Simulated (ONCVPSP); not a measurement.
Before and after: ONCV potential for thorium

Th (Z = 90), optimised norm-conserving Vanderbilt (ONCV), made with ONCVPSP 4.0.1 (LDA (Perdew-Wang 92), fully relativistic). Core [Xe] 4f14 5d10, reference 6s2 6p6 6d2 7s1.5 7p0.5. Waves: 6s+7s: rc 2.35 bohr, ncon 4, nbas 8, qcut 4.7 1/bohr, 2 projectors; 6p+7p: rc 2.55 bohr, ncon 4, nbas 7, qcut 5.1 1/bohr, 2 projectors; 6d: rc 3.70 bohr, ncon 3, nbas 7, qcut 4.2 1/bohr, 2 projectors, debl 3.2 Ha; f scattering state at 0.04 Ha: rc 3.60 bohr, ncon 4, nbas 9, qcut 3.6 1/bohr, 2 projectors, debl 1.6 Ha. Local part: polynomial inside 2.25 bohr (lpopt 5, dvloc0 3 Ha). Core correction: Teter function, fcfact 5.25, rcfact 1.2.

Open shells are filled in proportion to 2j + 1.

In the f channel the program set the typed energies aside and used -0.155, 1.445 Ha (j = l + 1/2; the other j can differ).

Change: f: debl 0.55. In the f channel the program set the typed energies aside and used -0.155, 0.395 Ha (j = l + 1/2; the other j can differ).

Cutoffs: the cutoffs (Ha) at which the residual kinetic energy of the hardest occupied pseudo-wave falls to 1 and 0.1 mHa per electron; they do not see the model core or the augmentation charge, which bear on the density cutoff. Errors are all-electron minus pseudo energies relative to the spin-unpolarised reference configuration.

Problem. Predict the effect on cutoff, ghosts and configuration errors.

Solution. The potential gets neither clearly harder nor softer (8.8 Ha and 11 Ha → 8.8 Ha and 11 Ha); the errors of the 4 common tests hardly move; the range in which the f7/2 phases agree widens (upper end 0.0 → 1.5); the range in which the f5/2 phases agree widens (upper end 0.0 → 1.5); neither file shows a bound ghost.

```csv
quantity,base,changed
"cutoff, loose",8.8 Ha,8.8 Ha
"cutoff, tight",11 Ha,11 Ha
bound ghosts,none,none
GHOST(+) flags under 300 eV,none,none
"error for 6s2 6p6 6d2 7s2 7p0, meV [ΔE -1.60 eV]",-0.2,-0.2
"error for 6s2 6p6 6d2 7s1 7p0, meV [ΔE 5.48 eV]",-0.4,-0.4
"error for 6s2 6p6 6d2 7s0 7p0, meV [ΔE 17.95 eV]",-4.8,-4.8
"error for 5f1 6s2 6p6 6d1 7s1 7p0, meV [ΔE 5.36 eV]",+746,+748
s: phases at 2.38 bohr within 0.05 rad from the reference energy up to (Ha; the scan ends near 5),to the end of the scan,to the end of the scan
p3/2: phases at 2.59 bohr within 0.05 rad from the reference energy up to (Ha; the scan ends near 5),4.9,4.9
p1/2: phases at 2.59 bohr within 0.05 rad from the reference energy up to (Ha; the scan ends near 5),4.5,4.5
d5/2: phases at 3.75 bohr within 0.05 rad from the reference energy up to (Ha; the scan ends near 5),to the end of the scan,to the end of the scan
d3/2: phases at 3.75 bohr within 0.05 rad from the reference energy up to (Ha; the scan ends near 5),0.6,0.6
f7/2: phases at 3.64 bohr within 0.05 rad from the reference energy up to (Ha; the scan ends near 5),0.0,1.5
f5/2: phases at 3.64 bohr within 0.05 rad from the reference energy up to (Ha; the scan ends near 5),0.0,1.5
"rms error of d²Exc/dni dnj with the model core, mHa",3.21,3.21
```

Base: The cutoffs count occupied waves only; projector 2 of the f channel, the hardest unoccupied one, needs 34 Ha at the loose tolerance. These tests converged, but a pseudo level misses the all-electron one widely, so the file describes the atom poorly there or has found another state: 5f1 6s2 6p6 6d1 7s1 7p0: 5f by 1.6 eV. Changed file: These tests converged, but a pseudo level misses the all-electron one widely, so the file describes the atom poorly there or has found another state: 5f1 6s2 6p6 6d1 7s1 7p0: 5f by 1.6 eV.

Two timed runs behind this needed 13 s of wall time each, on one thread (processor not recorded).
